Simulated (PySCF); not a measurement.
Someone meant to run SVWN5/def2-SVP in PySCF on HO3W (SMILES [O]=[W+](=[O])[OH]), charge +1, singlet, geometry from GFN2-xTB (such geometries of metal compounds can be far from the true shape) (the multiplicity is a formal guess) (core potentials on W).

Here is a job for PySCF.
```python
from pyscf import gto, scf, dft

mol = gto.Mole()
mol.atom = '''
    W     0.074112    0.070371    0.099213
    O     1.381186   -0.663937   -0.778060
    O    -0.752174   -1.076807    1.108416
    O    -1.098515    0.921012   -1.040707
    H    -1.728287    1.350414   -1.658919
'''
mol.basis = 'def2-svp'
mol.ecp = {'W': 'def2-svp'}
mol.charge = 1
mol.spin = 1
mol.verbose = 4
mol.build()

mf = dft.RKS(mol)
mf.xc = 'lda,vwn'
mf.kernel()
mf.analyze()
```

It wrote (shortened):

```
Traceback (most recent call last):
  File "input.py", line 16, in <module>
  File "site-packages/pyscf/gto/mole.py", line 2604, in build
  File "site-packages/pyscf/gto/mole.py", line 2392, in nelec
RuntimeError: Electron number 38 and spin 1 are not consistent
Note mol.spin = 2S = Nalpha - Nbeta, not 2S+1
```

### Question
Why isn't this the intended calculation, and what should change?

### Answer
spin was given the multiplicity 2S+1, but PySCF reads 2S. The program stops before any SCF cycle: `RuntimeError: Electron number 38 and spin 1 are not consistent`. Mend: spin=0.
```diff
 mol.charge = 1
-mol.spin = 1
+mol.spin = 0
 mol.build()
```
The mended run converges to -291.27553 Eh.
